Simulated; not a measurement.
Reactions of C2H6GeO (`[GeH3][CH]1CO1`).

Calculated with an electronic-structure code (gas phase, PBE0-D4/def2-TZVP geometries, no zero-point term in ΔE). CCSD(T)/CBS adds triple-zeta CCSD(T) − MP2 to the extrapolated MP2 energy (def2 sets, frozen cores). This one scheme is used for every species, atoms too. DFT in def2-TZVPP. Open shells (•) are unrestricted, without spin–orbit coupling. Spin–orbit coupling would lower the free atoms: a little for C, O; clearly for Ge. def2 core potentials past Kr. Bonds to Ge, I, Te are less sure, by a few kJ/mol each and by 10 to 20 or more in all where they break to atoms, as the def2 sets lack core-valence functions. Scalar relativity is left out up to krypton. One conformer a species, not always the lowest.

```json
{"reaction": "`[GeH3][CH]1CO1` + `CNCO` → `C[NH][GeH3]` + `OCC1CO1`", "CCSD(T)/CBS(def2) (kcal/mol)": "-9.9"}
{"reaction": "`[GeH3][CH]1CO1` → 2 C• + Ge• + 6 H• + O•", "CCSD(T)/CBS(def2) (kcal/mol)": "?"}
{"reaction": "`[GeH3][CH]1CO1` → `O=C[CH2][GeH3]`", "CCSD(T)/CBS(def2) (kcal/mol)": "-28.7"}
{"reaction": "`[GeH3][CH]1CO1` → `C1CO1` + `[GeH2]`", "CCSD(T)/CBS(def2) (kcal/mol)": "35.9"}
{"reaction": "`[GeH3][CH]1CO1` + `OC[TeH]` → `OC[Te][GeH3]` + `C1CO1`", "CCSD(T)/CBS(def2) (kcal/mol)": "?"}
{"reaction": "`[GeH3][CH]1CO1` + HI → `IC1CO1` + GeH₄", "CCSD(T)/CBS(def2) (kcal/mol)": "4.9"}
{"reaction": "`[GeH3][CH]1CO1` → `C[CH2][Ge][OH]`", "CCSD(T)/CBS(def2) (kcal/mol)": "-50.9"}
```

Problem. Fill in the missing values. (Best estimate.)

Solution. The program gave: `[GeH3][CH]1CO1` → 2 C• + Ge• + 6 H• + O•: +830.1 kcal/mol; `[GeH3][CH]1CO1` + `OC[TeH]` → `OC[Te][GeH3]` + `C1CO1`: -20.2 kcal/mol.

Largest T1 diagnostic: 0.014, for `C[CH2][Ge][OH]`.

Wall-clock times of runs on species here (2 to 11 atoms): PBE0-D4/def2-TZVPP single point (13 runs), 0.35 to 4 s each; PBE0-D4/def2-TZVP relaxation (13 runs), 2 to 74 s each; CCSD(T)/def2-TZVPP single point (13 runs), 0.8 s to 2.7 min each; PBE0-D4/def2-TZVP vibrational analysis (10 runs), 3 s to 2.8 min each. They ran on 2 to 4 threads of various AMD EPYC, Arm Neoverse and Intel Xeon processors (where recorded). Some hosts were shared, so the times are rough. The program was a development build.
